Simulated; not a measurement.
Species: Si29H32(NH2)4 nanodot, groups spread as far apart as possible (charge 0, multiplicity 1).

Computed with PBE0-D3(BJ)/def2-SVP // PBE-D3(BJ)/def2-SVP.

Input:
```yaml
crystal:
  periodic: [false, false, false]
  atoms:
    - { symbol: Si, position_ang: [-0.006117, -0.011401, 0.00024] }
    - { symbol: Si, position_ang: [-1.359876, -1.364353, 1.35556] }
    - { symbol: Si, position_ang: [-1.359637, 1.358159, -1.338562] }
    - { symbol: Si, position_ang: [1.3653, -1.357036, -1.343769] }
    - { symbol: Si, position_ang: [1.355418, 1.361219, 1.326919] }
    - { symbol: Si, position_ang: [-2.709952, -2.767475, 0.02947] }
    - { symbol: Si, position_ang: [-2.695119, -0.002326, -2.725723] }
    - { symbol: Si, position_ang: [-2.737344, 0.016845, 2.681047] }
    - { symbol: Si, position_ang: [-2.774305, 2.751922, -0.037644] }
    - { symbol: Si, position_ang: [0.007044, -2.7155, -2.711893] }
    - { symbol: Si, position_ang: [-0.021443, -2.71411, 2.748155] }
    - { symbol: Si, position_ang: [0.019531, 2.717689, -2.683526] }
    - { symbol: Si, position_ang: [-0.022385, 2.723346, 2.671262] }
    - { symbol: Si, position_ang: [2.745514, -2.721868, -0.008517] }
    - { symbol: Si, position_ang: [2.733141, -0.002909, -2.703595] }
    - { symbol: Si, position_ang: [2.686515, 0.006567, 2.72433] }
    - { symbol: Si, position_ang: [2.774815, 2.742228, 0.016289] }
    - { symbol: Si, position_ang: [-4.038205, -1.489341, -1.472748] }
    - { symbol: Si, position_ang: [-4.108659, 1.481418, 1.434523] }
    - { symbol: Si, position_ang: [-1.448476, -4.092883, -1.462028] }
    - { symbol: Si, position_ang: [-1.449296, -1.470373, -4.088479] }
    - { symbol: Si, position_ang: [-1.4945, 1.490029, 4.043021] }
    - { symbol: Si, position_ang: [-1.502488, 4.087245, 1.432475] }
    - { symbol: Si, position_ang: [1.45966, -4.052139, 1.486482] }
    - { symbol: Si, position_ang: [1.443369, -1.451227, 4.099768] }
    - { symbol: Si, position_ang: [1.484055, 1.476112, -4.05453] }
    - { symbol: Si, position_ang: [1.505492, 4.08154, -1.451972] }
    - { symbol: Si, position_ang: [4.06547, -1.462088, 1.489587] }
    - { symbol: Si, position_ang: [4.101702, 1.46158, -1.455804] }
    - { symbol: H, position_ang: [-3.562353, 0.88156, -3.596846] }
    - { symbol: H, position_ang: [-3.611031, -0.857939, 3.555989] }
    - { symbol: H, position_ang: [0.893406, -3.590881, -3.57314] }
    - { symbol: H, position_ang: [-0.911598, -3.566907, 3.620972] }
    - { symbol: H, position_ang: [-0.857898, 3.599097, -3.547131] }
    - { symbol: H, position_ang: [0.851427, 3.604622, 3.538458] }
    - { symbol: H, position_ang: [3.593954, -0.883127, -3.578586] }
    - { symbol: H, position_ang: [3.563615, 0.895431, 3.580303] }
    - { symbol: H, position_ang: [-4.668457, -2.448356, -2.459868] }
    - { symbol: H, position_ang: [-5.168229, -0.774369, -0.778491] }
    - { symbol: H, position_ang: [-5.220937, 0.759379, 0.721067] }
    - { symbol: H, position_ang: [-4.744279, 2.44062, 2.413919] }
    - { symbol: H, position_ang: [-2.418514, -4.714333, -2.443166] }
    - { symbol: H, position_ang: [-0.722458, -5.217336, -0.774553] }
    - { symbol: H, position_ang: [-2.423193, -2.445958, -4.707998] }
    - { symbol: H, position_ang: [-0.724824, -0.769332, -5.203889] }
    - { symbol: H, position_ang: [-2.467939, 2.467158, 4.660479] }
    - { symbol: H, position_ang: [-0.783645, 0.77671, 5.159393] }
    - { symbol: H, position_ang: [-2.458224, 4.722369, 2.415563] }
    - { symbol: H, position_ang: [-0.790008, 5.202404, 0.712993] }
    - { symbol: H, position_ang: [0.741399, -5.177316, 0.789734] }
    - { symbol: H, position_ang: [2.422396, -4.685218, 2.468163] }
    - { symbol: H, position_ang: [0.738624, -0.727999, 5.214377] }
    - { symbol: H, position_ang: [2.423709, -2.416277, 4.725922] }
    - { symbol: H, position_ang: [0.762614, 0.770165, -5.169482] }
    - { symbol: H, position_ang: [2.455742, 2.450588, -4.679168] }
    - { symbol: H, position_ang: [0.80118, 5.202769, -0.733781] }
    - { symbol: H, position_ang: [2.461962, 4.707684, -2.440122] }
    - { symbol: H, position_ang: [4.675019, -2.432405, 2.477899] }
    - { symbol: H, position_ang: [5.199606, -0.747363, 0.805443] }
    - { symbol: H, position_ang: [5.210699, 0.737372, -0.740556] }
    - { symbol: H, position_ang: [4.740728, 2.422215, -2.431589] }
    - { symbol: N, position_ang: [-3.554906, -3.824658, 1.160517] }
    - { symbol: H, position_ang: [-4.112509, -4.588877, 0.765321] }
    - { symbol: H, position_ang: [-4.091078, -3.35812, 1.90034] }
    - { symbol: N, position_ang: [3.832828, 3.790538, 0.959726] }
    - { symbol: H, position_ang: [4.55082, 3.326683, 1.526522] }
    - { symbol: H, position_ang: [3.373878, 4.514559, 1.522887] }
    - { symbol: N, position_ang: [-3.827048, 3.803394, -0.983485] }
    - { symbol: H, position_ang: [-4.543279, 3.340057, -1.553052] }
    - { symbol: H, position_ang: [-3.36401, 4.525146, -1.546306] }
    - { symbol: N, position_ang: [3.80686, -3.56621, -1.137225] }
    - { symbol: H, position_ang: [3.341648, -4.099938, -1.879698] }
    - { symbol: H, position_ang: [4.565678, -4.128571, -0.738191] }
basis:
  gaussian: { orbitals: def2-svp }
hamiltonian:
  xc: pbe0
  dispersion: d3bj
output:
  orbitals: { seedname: orb }
  forces: true
scf:
  lower_state_search: light
magnetization:
  spin_polarized: false
```

Output:

```
Functional definition: PBE0
7501 factors; integrals over basis functions are off by at most 8.7e-4 eV
mean field evaluation 1: about -234877.8958 eV, gradient 9.7e1 eV
mean field evaluation 2: about -234806.4998 eV, gradient 1.9e2 eV
mean field evaluation 4: about -234895.4493 eV, gradient 2.5e1 eV
mean field evaluation 8: about -234897.7491 eV, gradient 2.1e0 eV
mean field evaluation 16: about -234897.7638 eV, gradient 6.3e-3 eV
mean field -234897.76379966 eV, -8632.3336002145 hartree, gradient 3.1e-5 eV, S^2 0.000000; 0 other end points of the search recorded, 0 dependent functions left out
reference -234897.76388055 eV, -8632.3336031871 hartree; 237, 237 occupied and 541, 541 virtual orbitals, 7501 factors
Total energy: -234903.50598281 eV, -8632.5446215532 hartree
Atom 0 at    -0.006117    -0.011401     0.000240 Å, force     0.000172     0.012892    -0.000617 eV/Å
Atom 1 at    -1.359876    -1.364353     1.355560 Å, force     0.008557     0.014612    -0.011051 eV/Å
Atom 2 at    -1.359637     1.358159    -1.338562 Å, force     0.000712    -0.000511    -0.000518 eV/Å
Atom 3 at     1.365300    -1.357036    -1.343769 Å, force    -0.013350     0.009897     0.007074 eV/Å
Atom 4 at     1.355418     1.361219     1.326919 Å, force    -0.000479    -0.000847     0.004861 eV/Å
Atom 5 at    -2.709952    -2.767475     0.029470 Å, force    -0.075457    -0.144258     0.157508 eV/Å
Atom 6 at    -2.695119    -0.002326    -2.725723 Å, force    -0.031752     0.051575    -0.046696 eV/Å
Atom 7 at    -2.737344     0.016845     2.681047 Å, force    -0.060641    -0.052189     0.058872 eV/Å
Atom 8 at    -2.774305     2.751922    -0.037644 Å, force    -0.135378     0.138706    -0.111086 eV/Å
Atom 9 at     0.007044    -2.715500    -2.711893 Å, force     0.055877    -0.061934    -0.049085 eV/Å
Atom 10 at    -0.021443    -2.714110     2.748155 Å, force    -0.056997    -0.025532     0.037802 eV/Å
Atom 11 at     0.019531     2.717689    -2.683526 Å, force    -0.047116     0.065348    -0.057168 eV/Å
Atom 12 at    -0.022385     2.723346     2.671262 Å, force     0.049288     0.063515     0.054654 eV/Å
Atom 13 at     2.745514    -2.721868    -0.008517 Å, force     0.147057    -0.076701    -0.156368 eV/Å
Atom 14 at     2.733141    -0.002909    -2.703595 Å, force     0.054691    -0.055022    -0.045841 eV/Å
Atom 15 at     2.686515     0.006567     2.724330 Å, force     0.064646     0.052509     0.045239 eV/Å
Atom 16 at     2.774815     2.742228     0.016289 Å, force     0.138460     0.137600     0.110430 eV/Å
Atom 17 at    -4.038205    -1.489341    -1.472748 Å, force    -0.131466    -0.018489    -0.000406 eV/Å
Atom 18 at    -4.108659     1.481418     1.434523 Å, force    -0.107009     0.014221     0.001692 eV/Å
Atom 19 at    -1.448476    -4.092883    -1.462028 Å, force    -0.012336    -0.099954    -0.016661 eV/Å
Atom 20 at    -1.449296    -1.470373    -4.088479 Å, force    -0.010698    -0.012944    -0.099906 eV/Å
Atom 21 at    -1.494500     1.490029     4.043021 Å, force    -0.004299     0.009997     0.099150 eV/Å
Atom 22 at    -1.502488     4.087245     1.432475 Å, force    -0.008988     0.114570     0.005836 eV/Å
Atom 23 at     1.459660    -4.052139     1.486482 Å, force     0.020550    -0.130335     0.002431 eV/Å
Atom 24 at     1.443369    -1.451227     4.099768 Å, force     0.013851    -0.012092     0.107478 eV/Å
Atom 25 at     1.484055     1.476112    -4.054530 Å, force     0.009390     0.006481    -0.105951 eV/Å
Atom 26 at     1.505492     4.081540    -1.451972 Å, force     0.011696     0.106718    -0.004606 eV/Å
Atom 27 at     4.065470    -1.462088     1.489587 Å, force     0.096153    -0.010874     0.019228 eV/Å
Atom 28 at     4.101702     1.461580    -1.455804 Å, force     0.112590     0.009600    -0.008585 eV/Å
Atom 29 at    -3.562353     0.881560    -3.596846 Å, force     0.097274    -0.119715     0.118258 eV/Å
Atom 30 at    -3.611031    -0.857939     3.555989 Å, force     0.112746     0.111765    -0.113364 eV/Å
Atom 31 at     0.893406    -3.590881    -3.573140 Å, force    -0.114972     0.113944     0.109395 eV/Å
Atom 32 at    -0.911598    -3.566907     3.620972 Å, force     0.122230     0.097678    -0.117774 eV/Å
Atom 33 at    -0.857898     3.599097    -3.547131 Å, force     0.109571    -0.112623     0.109848 eV/Å
Atom 34 at     0.851427     3.604622     3.538458 Å, force    -0.110090    -0.111148    -0.110058 eV/Å
Atom 35 at     3.593954    -0.883127    -3.578586 Å, force    -0.110997     0.111846     0.111066 eV/Å
Atom 36 at     3.563615     0.895431     3.580303 Å, force    -0.112778    -0.112967    -0.106740 eV/Å
Atom 37 at    -4.668457    -2.448356    -2.459868 Å, force     0.083982     0.114631     0.117254 eV/Å
Atom 38 at    -5.168229    -0.774369    -0.778491 Å, force     0.147480    -0.093131    -0.089544 eV/Å
Atom 39 at    -5.220937     0.759379     0.721067 Å, force     0.148113     0.095128     0.095095 eV/Å
Atom 40 at    -4.744279     2.440620     2.413919 Å, force     0.088525    -0.119038    -0.115201 eV/Å
Atom 41 at    -2.418514    -4.714333    -2.443166 Å, force     0.119293     0.081416     0.118891 eV/Å
Atom 42 at    -0.722458    -5.217336    -0.774553 Å, force    -0.096543     0.150062    -0.090628 eV/Å
Atom 43 at    -2.423193    -2.445958    -4.707998 Å, force     0.120702     0.118409     0.079606 eV/Å
Atom 44 at    -0.724824    -0.769332    -5.203889 Å, force    -0.094776    -0.091103     0.143801 eV/Å
Atom 45 at    -2.467939     2.467158     4.660479 Å, force     0.117981    -0.120405    -0.082882 eV/Å
Atom 46 at    -0.783645     0.776710     5.159393 Å, force    -0.094246     0.092511    -0.141594 eV/Å
Atom 47 at    -2.458224     4.722369     2.415563 Å, force     0.117205    -0.088839    -0.115350 eV/Å
Atom 48 at    -0.790008     5.202404     0.712993 Å, force    -0.094745    -0.152857     0.092006 eV/Å
Atom 49 at     0.741399    -5.177316     0.789734 Å, force     0.092477     0.145066     0.090884 eV/Å
Atom 50 at     2.422396    -4.685218     2.468163 Å, force    -0.113234     0.084357    -0.117456 eV/Å
Atom 51 at     0.738624    -0.727999     5.214377 Å, force     0.091269    -0.093892    -0.145584 eV/Å
Atom 52 at     2.423709    -2.416277     4.725922 Å, force    -0.117684     0.118180    -0.080900 eV/Å
Atom 53 at     0.762614     0.770165    -5.169482 Å, force     0.093291     0.093407     0.142615 eV/Å
Atom 54 at     2.455742     2.450588    -4.679168 Å, force    -0.118776    -0.116022     0.084255 eV/Å
Atom 55 at     0.801180     5.202769    -0.733781 Å, force     0.092861    -0.152651    -0.092831 eV/Å
Atom 56 at     2.461962     4.707684    -2.440122 Å, force    -0.120107    -0.086200     0.116676 eV/Å
Atom 57 at     4.675019    -2.432405     2.477899 Å, force    -0.077743     0.120459    -0.121770 eV/Å
Atom 58 at     5.199606    -0.747363     0.805443 Å, force    -0.151930    -0.094380     0.088841 eV/Å
Atom 59 at     5.210699     0.737372    -0.740556 Å, force    -0.149059     0.095953    -0.093097 eV/Å
Atom 60 at     4.740728     2.422215    -2.431589 Å, force    -0.089596    -0.115192     0.117029 eV/Å
Atom 61 at    -3.554906    -3.824658     1.160517 Å, force    -0.263879     0.128852    -0.110472 eV/Å
Atom 62 at    -4.112509    -4.588877     0.765321 Å, force     0.212685     0.285921     0.151574 eV/Å
Atom 63 at    -4.091078    -3.358120     1.900340 Å, force     0.202792    -0.190197    -0.273728 eV/Å
Atom 64 at     3.832828     3.790538     0.959726 Å, force    -0.136522    -0.130241     0.259435 eV/Å
Atom 65 at     4.550820     3.326683     1.526522 Å, force    -0.269198     0.177976    -0.218435 eV/Å
Atom 66 at     3.373878     4.514559     1.522887 Å, force     0.180653    -0.271351    -0.214601 eV/Å
Atom 67 at    -3.827048     3.803394    -0.983485 Å, force     0.136753    -0.133157    -0.261308 eV/Å
Atom 68 at    -4.543279     3.340057    -1.553052 Å, force     0.268378     0.179527     0.218983 eV/Å
Atom 69 at    -3.364010     4.525146    -1.546306 Å, force    -0.180723    -0.270574     0.215269 eV/Å
Atom 70 at     3.806860    -3.566210    -1.137225 Å, force    -0.132134    -0.262978     0.112743 eV/Å
Atom 71 at     3.341648    -4.099938    -1.879698 Å, force     0.189522     0.200513     0.275135 eV/Å
Atom 72 at     4.565678    -4.128571    -0.738191 Å, force    -0.283776     0.214502    -0.153054 eV/Å
Dipole moment:    -0.121988    -0.221377     0.000066 e Å
```
